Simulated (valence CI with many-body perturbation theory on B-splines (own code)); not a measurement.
**Energy levels of At⁷¹⁺**

Method: configuration interaction combined with many-body perturbation theory (CI+MBPT): four valence electrons over a frozen Dirac-Fock core [Ne], radial functions for each j: 11 s, 11 p, 9 d, 7 f, 5 g, 2 h, 1 i, with the one-electron correlation potential Σ1 (screened to all orders), the two-electron term Σ2, the three-electron term Σ3, Breit, model QED; selected single and double excitations, second order for the rest (own B-spline code, finite nucleus).

The last digits are not significant, and no measured levels were compared; by estimate large intervals hold to a few tenths of a per cent, small ones and those within an open d or f shell to about a per cent.

Levels 46 to 73 of 73, with energies above the lowest level, (3s^2 3p1/2^2) J=0. "Leading %" is the weight of the configuration and term that name the level; weights of strongly mixed levels are sums over their largest components and can fall short. In the jj column 3d3/2^4 stands for four electrons in 3d with j = 3/2. Lifetimes count E1, E2, E3, M1 and M2 decay at the calculated energies, and are blank where another channel may lead or the interval is too uncertain; long ones can be off by a factor of two.

| No. | Configuration | Term | J | E (× 10³ cm⁻¹) | Leading % | Second component | Lifetime | Leading jj |
| --- | --- | --- | --- | --- | --- | --- | --- | --- |
| 46 | 3s2.3d2 | 3F | 2 | 15994 | 44 | 16 % 3s2.3d2 1D | 43.7 fs | 3s^2 3d3/2^2 (63 %) |
| 47 | 3s.3p2.3d | 5D | 4 | 16031 | 46 | 35 % 3s.3p2.3d 5F | 28.3 ps | 3s 3p1/2 3p3/2 3d5/2 (99 %) |
| 48 | 3s.3p2.3d | 3P | 2 | 16234 | 34 | 16 % 3s.3p2.3d 5D | 705 fs | 3s 3p1/2 3p3/2 3d5/2 (96 %) |
| 49 | 3s2.3d2 | 3P | 0 | 16237 | 45 | 25 % 3s.3p2.3d 3P | 39.5 fs | 3s^2 3d3/2^2 (68 %) |
| 50 | 3s.3p2.3d | 3G | 5 | 16252 | 62 | 38 % 3s.3p2.3d 5F | 32.0 ps | 3s 3p1/2 3p3/2 3d5/2 (100 %) |
| 51 | 3s.3p2.3d | 3F | 3 | 16323 | 40 | 29 % 3s.3p2.3d 5P | 1.11 ps | 3s 3p1/2 3p3/2 3d5/2 (98 %) |
| 52 | 3s.3p2.3d | 3D | 3 | 16425 | 62 | 11 % 3s.3p2.3d 5D | 688 fs | 3s 3p1/2 3p3/2 3d5/2 (97 %) |
| 53 | 3s.3p2.3d | 3P | 1 | 16437 | 35 | 28 % 3s.3p2.3d 3D | 1.02 ps | 3s 3p1/2 3p3/2 3d5/2 (97 %) |
| 54 | 3s.3p2.3d | 3F | 4 | 16462 | 42 | 33 % 3s.3p2.3d 1G | 1.16 ps | 3s 3p1/2 3p3/2 3d5/2 (95 %) |
| 55 | 3s.3p2.3d | 1D | 2 | 16498 | 34 | 14 % 3s.3p2.3d 3P | 396 fs | 3s 3p1/2 3p3/2 3d5/2 (93 %) |
| 56 | 3s.3p2.3d | 3D | 3 | 16566 | 35 | 21 % 3s.3p2.3d 3F | 169 fs | 3s 3p1/2 3p3/2 3d5/2 (89 %) |
| 57 | 3s.3p2.3d | 3F | 4 | 16594 | 48 | 27 % 3s.3p2.3d 3G | 265 fs | 3s 3p1/2 3p3/2 3d5/2 (88 %) |
| 58 | 3s.3p2.3d | 3D | 1 | 16618 | 36 | 22 % 3s.3p2.3d 1P | 391 fs | 3s 3p1/2 3p3/2 3d5/2 (90 %) |
| 59 | 3s.3p2.3d | 3S | 1 | 16736 | 26 | 26 % 3s.3p2.3d 3P | 486 fs | 3s 3p1/2 3p3/2 3d5/2 (91 %) |
| 60 | 3s.3p2.3d | 1F | 3 | 16747 | 36 | 30 % 3s.3p2.3d 3F | 176 fs | 3s 3p1/2 3p3/2 3d5/2 (85 %) |
| 61 | 3s.3p2.3d | 3D | 2 | 16750 | 18 | 15 % 3s.3p2.3d 1D | 340 fs | 3s 3p1/2 3p3/2 3d5/2 (78 %) |
| 62 | 3s.3p2.3d | 3P | 0 | 16763 | 49 | 41 % 3s.3p2.3d 1S | 394 fs | 3s 3p1/2 3p3/2 3d5/2 (90 %) |
| 63 | 3s.3p2.3d | 3D | 2 | 16837 | 33 | 27 % 3s.3p2.3d 3P | 103 fs | 3s 3p1/2 3p3/2 3d5/2 (97 %) |
| 64 | 3s.3p.3d2 | 5G° | 2 | 16869 | 16 | 14 % 3p3.3d 3D° | 1.43 ps | 3p1/2^2 3p3/2 3d3/2 (55 %) |
| 65 | 3p3.3d | 3P° | 0 | 17011 | 50 | 18 % 3p3.3d 5D° | 564 fs | 3p1/2^2 3p3/2 3d3/2 (78 %) |
| 66 | 3p3.3d | 3F° | 3 | 17067 | 21 | 17 % 3p3.3d 3G° | 378 fs | 3p1/2^2 3p3/2 3d3/2 (75 %) |
| 67 | 3p3.3d | 3D° | 1 | 17074 | 32 | 24 % 3p3.3d 3P° | 330 fs | 3p1/2^2 3p3/2 3d3/2 (88 %) |
| 68 | 3s.3p.3d2 | 5G° | 2 | 17089 | 39 | 20 % 3s.3p.3d2 3F° | 279 fs | 3s 3p1/2 3d3/2^2 (67 %) |
| 69 | 3s2.3d2 | 3F | 3 | 17127 | 73 | 9 % 3s.3p2.3d 3F | 72.9 fs | 3s^2 3d3/2 3d5/2 (73 %) |
| 70 | 3s2.3d2 | 1G | 4 | 17220 | 63 | 22 % 3s2.3d2 3F | 92.0 fs | 3s^2 3d3/2 3d5/2 (85 %) |
| 71 | 3s2.3d2 | 3P | 2 | 17226 | 38 | 21 % 3s2.3d2 1D | 70.6 fs | 3s^2 3d3/2 3d5/2 (76 %) |
| 72 | 3s.3p.3d2 | 5G° | 3 | 17239 | 20 | 13 % 3s.3p.3d2 3G° | 182 fs | 3s 3p1/2 3d3/2^2 (76 %) |
| 73 | 3s2.3d2 | 3P | 1 | 17269 | 80 | 7 % 3s.3p2.3d 3P | 73.2 fs | 3s^2 3d3/2 3d5/2 (80 %) |

Time and hardware: the calculation behind this needed 3.5 min (wall time) on one thread of Arm Neoverse V1. The host was shared with other jobs.
